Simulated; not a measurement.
Input (CCSD(T)/cc-pwCVTZ):
A basis named .json is the Basis Set Exchange file of that set.

Input:
```yaml
crystal:
  periodic: [false, false, false]
  atoms:
    - {symbol: Si, position_ang: [-1.13071627, -0.21437975, -0.19786288]}
    - {symbol: Cl, position_ang: [1.10415170, 0.11806772, 0.10161408]}
    - {symbol: H, position_ang: [-1.48225327, 1.28364396, -0.26245164]}
    - {symbol: H, position_ang: [-1.45829783, -0.28947871, 1.30509270]}
basis:
  gaussian:
    orbitals: cc-pwCVTZ.json
total_charge: -1
magnetization: {spin_polarized: false}
correlation: {method: ccsd_t, electrons: outside_noble_gas}
```

Output:

```
Functional definition: HF
integrals: 0.32 GiB planned
843 factors; integrals over basis functions are off by at most 8.4e-4 eV
mean field: 0.41 GiB planned
mean field evaluation 1: about -20398.3610 eV, gradient 1.6e1 eV
mean field evaluation 2: about -20398.4976 eV, gradient 1.6e1 eV
mean field evaluation 4: about -20399.3534 eV, gradient 1.6e0 eV
mean field evaluation 8: about -20399.3782 eV, gradient 1.1e-1 eV
mean field evaluation 16: about -20399.0939 eV, gradient 7.1e0 eV
mean field -20399.37833278 eV, -749.6633265344 hartree, gradient 9.2e-6 eV, S^2 0.000000; 0 other end points of the search recorded, 0 dependent functions left out
10 core orbitals not correlated
reference -20399.37833278 eV, -749.6633265344 hartree; 7, 7 occupied and 129, 129 virtual orbitals, 843 factors
second order -8.96867736 eV of doubles, -0.00000000 eV of singles
coupled cluster: 0.58 GiB planned
cycle   1  -9.66679516 eV  change   -7.0e-1 eV  update   7.0e-2
cycle   2  -9.95777173 eV  change   -2.9e-1 eV  update   2.3e-2
cycle   3  -9.98285793 eV  change   -2.5e-2 eV  update   8.2e-3
cycle   4  -9.97836032 eV  change    4.5e-3 eV  update   2.7e-3
cycle   5  -9.97792481 eV  change    4.4e-4 eV  update   8.7e-4
cycle   6  -9.97791499 eV  change    9.8e-6 eV  update   3.1e-4
cycle   7  -9.97791600 eV  change   -1.0e-6 eV  update   1.0e-4
cycle   8  -9.97795230 eV  change   -3.6e-5 eV  update   4.0e-5
cycle   9  -9.97794873 eV  change    3.6e-6 eV  update   1.5e-5
perturbative correction -0.40164956 eV, -0.0147603491 hartree
Total energy: -20409.75793107 eV, -750.0447697360 hartree
```

It need not be the lowest isomer of its formula. Whether it binds its extra electron was not tested at this geometry.
